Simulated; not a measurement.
Isolated molecules relaxed with PBE0-D4/def2-TZVP; ΔE leaves out vibrations. CCSD(T)/CBS adds triple-zeta CCSD(T) − MP2 to the extrapolated MP2 energy (def2 sets, frozen cores). DFT in def2-TZVPP. For Ge outer-core shells are correlated without core-valence functions, which leaves a few kJ/mol of doubt a bond. Scalar relativity is left out up to krypton.

Reaction (ligand exchange at a Ge–C bond): `[GeH3][CH]1C=N1` + `C1=CN1` → `[GeH3][N]1C=C1` + `C1=NC1`

`[GeH3][CH]1C=N1`:

```xyz
9

Ge    1.218   -0.509   -0.005
C    -0.349    0.626    0.252
C    -1.649    0.329   -0.311
N    -1.619    0.007    0.889
H     1.965   -0.700    1.325
H     0.753   -1.873   -0.541
H     2.176    0.144   -1.019
H    -0.156    1.655    0.556
H    -2.338    0.319   -1.147
```

`C1=CN1`:

Z-matrix (Å, degrees):
```
C
N 1 1.502
C 1 1.269 2 65.0
H 1 1.074 2 138.0 3 -172.9
H 2 1.024 1 107.6 3 -98.5
H 3 1.074 1 156.4 2 -168.1
```

`[GeH3][N]1C=C1`:

```xyz
9

Ge    1.257    0.173    0.520
N    -0.579   -0.228    0.624
C    -1.464    0.421   -0.403
C    -1.209   -0.804   -0.615
H     1.525    1.373    1.445
H     1.675    0.512   -0.932
H     2.032   -1.057    1.022
H    -1.945    1.369   -0.561
H    -1.292   -1.758   -1.100
```

`C1=NC1`:

Z-matrix (Å, degrees):
```
C
N 1 1.527
C 1 1.442 2 49.5
H 1 1.086 2 116.4 3 -108.9
H 1 1.086 2 116.4 3 108.8
H 3 1.082 1 152.1 2 -180.0
```

```tsv
level	ΔE (kcal/mol)
PBE-D4	-1.5
CAM-B3LYP	-1.9
```

Question: What does CCSD(T)/CBS give? (Best estimate.)

Answer: the program gave: -1.3 kcal/mol. The listed levels differ from it by -0.2, -0.6 kcal/mol.

Largest T1 diagnostic among the species: 0.013.

Leaving LDA and LC-ωPBE aside and taking each functional with its dispersion term where it has one, the values, not all of them listed here, spread over 1.6 kcal/mol, from BLYP-D4 to PBE0-D4.

CCSD(T)/CBS has its own doubt, a few kJ/mol and more with outer-core shells, so smaller differences from it don't rank the levels.

Wall times of runs on species here (6 to 9 atoms): BLYP-D4/def2-TZVPP single point (4 runs), 0.75 to 2.8 s each; PBE-D4/def2-TZVPP single point (4 runs), 0.9 to 3.5 s each; LC-wPBE/def2-TZVPP single point (4 runs), 0.9 to 3.6 s each; PBE0-D4/def2-TZVP relaxation (4 runs), 6 to 54 s each; CCSD(T)/def2-TZVPP single point (4 runs), 6.5 s to 2.6 min each; PBE0-D4/def2-TZVP vibrational analysis (4 runs), 23 s to 3 min each. They ran on 2 threads of Arm Neoverse V1 or Arm Neoverse V2. The hosts were shared, and the program was a development build.
